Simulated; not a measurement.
Values are calculated unless marked as measured or tabulated.
Valence configurations of Bk I (all share [Rn]). Level of theory: Dirac Kohn-Sham, PBE, spin-unpolarised, spherical densities, finite nucleus; open shells fill j = l - 1/2 first; Fermi nuclear charge, rms radius 5.82 fm (estimated from 0.836 A^(1/3) + 0.57 fm) (a radial shooting solver on a logarithmic mesh with Libxc functionals). Energies are relative to 5f9 7s2; eigenvalues in eV.

valence                  E (eV)  e(5f5/2)  e(5f7/2)  e(6d3/2)  e(7p1/2)  e(7s1/2)
5f9 7s2                   0.000    -4.069    -2.628         -         -    -3.937
5f8.5 6d0.5 7s2           1.054    -5.931    -4.442    -1.680         -    -4.259
5f7.5 6d1.5 7s2           5.163    -9.672    -8.088    -2.603         -    -4.721
5f9 7s1.5 7p0.5           1.326    -4.698    -3.255         -    -1.628    -4.318
5f9 7s1 7p1               2.689    -5.291    -3.846         -    -1.903    -4.665
5f7.5 6d1.5 7s1.5 7p0.5   6.709   -10.237    -8.651    -3.041    -1.937    -5.063
5f8 7s2 7p1               3.700   -10.118    -8.571         -    -2.348    -5.604
5f7.5 6d1.5 7s0.5 7p1.5   9.900   -11.300    -9.713    -3.851    -2.428    -5.680
5f9 6d1 7s1               2.799    -3.586    -2.150    -0.976         -    -3.798

NIST lists [Rn] 5f9 7s2 as the ground configuration; this level of theory agrees among the configurations tried. The energies are those of spherical spin-averaged densities, not of single terms. No valid solution was reached for [Rn] 5f10 7s1.

Cost: 10 timed runs behind this (1 unconverged or failed) lasted 0.27 to 2.2 s of wall time each (median 0.29 s), on one thread (processor not recorded).
